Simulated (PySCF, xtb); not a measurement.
Ga(H)(Cl)2(SH2) (Cl2GaH3S), SMILES S.[Cl][GaH][Cl] (of its parts, which are bonded in the computed structure), neutral, multiplicity 1.

GFN2-xTB (xtb) at its own geometry gives an orbital gap of 4.92 eV and a dipole moment of 3.09 D.

Geometry optimised at r2SCAN-D4/def2-SVP. The structure was generated by enumeration; whether it is a known compound was not checked.

**Question.** What does PySCF with B3LYP/def2-TZVP give? (The exact figures need the calculation; the answer reports its results.)

**Answer.** gap 7.12 eV (levels -8.27 and -1.15 eV), dipole 3.74 D.
